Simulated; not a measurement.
Reactions of C$_{2}$H$_{7}$GaSe (`[CH3][GaH][Se]C`).

Calculated with an electronic-structure code (gas phase, PBE0-D4/def2-TZVP geometries, no zero-point term in ΔE). CCSD(T)/CBS is the MP2 limit (def2-TZVPP, def2-QZVPP) plus CCSD(T) − MP2 in def2-TZVPP, frozen cores. This one scheme is used for every species. Functionals use def2-TZVPP. def2 core potentials past Kr. For Ga, Ge, In, Se outer-core shells are correlated without core-valence functions, which leaves a few kJ/mol of doubt a bond. Scalar relativity is left out up to krypton. Each species was taken in one conformer, which may not be the lowest.

```tsv
reaction	CCSD(T)/CBS(def2) (kJ/mol)
`[CH3][GaH][Se]C` + `[F][InH][F]` → `C[Se][In]([F])[F]` + `[CH3][GaH2]`	?
`[CH3][GaH][Se]C` + `[SH][Ge][Cl]` → `C[S][Ge][Cl]` + `C[Se][GaH2]`	?
`[CH3][GaH][Se]C` + `FC(F)=C(F)F` → `C[Se][GaH][F]` + `CC(F)=C(F)F`	-175
`[CH3][GaH][Se]C` + `OCF` → `[CH3][GaH][O]CF` + `C[SeH]`	40
`[CH3][GaH][Se]C` + `CO[SiH2]N` → `[CH3][GaH][NH2]` + `CO[SiH2][Se]C`	55
`[CH3][GaH][Se]C` + `CO[SiH](O)F` → `C[O][GaH][CH3]` + `C[Se][SiH](O)F`	102
`[CH3][GaH][Se]C` + `CC#N` → `[CH3][GaH2]` + `C[Se]CC#N`	169
`[CH3][GaH][Se]C` + `CCB(C)F` → `C[CH2][GaH][CH3]` + `C[Se]B(C)F`	69
`[CH3][GaH][Se]C` + `C=C(N)BF` → `C=[C](N)[GaH][CH3]` + `C[Se]BF`	71
`[CH3][GaH][Se]C` + `C=NCO` → `C[Se]CO` + `C=[N][GaH][CH3]`	?
```

(1) Fill in the missing values. (An estimate is asked.)

Largest T1 diagnostic: 0.017, for `[F][InH][F]`.

Answers

(1) The program gave: `[CH3][GaH][Se]C` + `[F][InH][F]` → `C[Se][In]([F])[F]` + `[CH3][GaH2]`: +20.0 kJ/mol; `[CH3][GaH][Se]C` + `[SH][Ge][Cl]` → `C[S][Ge][Cl]` + `C[Se][GaH2]`: +45.4 kJ/mol; `[CH3][GaH][Se]C` + `C=NCO` → `C[Se]CO` + `C=[N][GaH][CH3]`: +80.5 kJ/mol.

Wall times of runs on species here (4 to 13 atoms): PBE0-D4/def2-TZVPP single point (30 runs), 0.55 to 6 s each on 2 to 4 threads, plus one NVIDIA H100 GPU for 2 of the runs; PBE0-D4/def2-TZVP vibrational analysis (22 runs), 12 s to 5.4 min each on 2 to 4 threads. They ran on various AMD EPYC, Arm Neoverse and Intel Xeon processors (where recorded). Some hosts and some GPUs were shared, and the program was a development build.
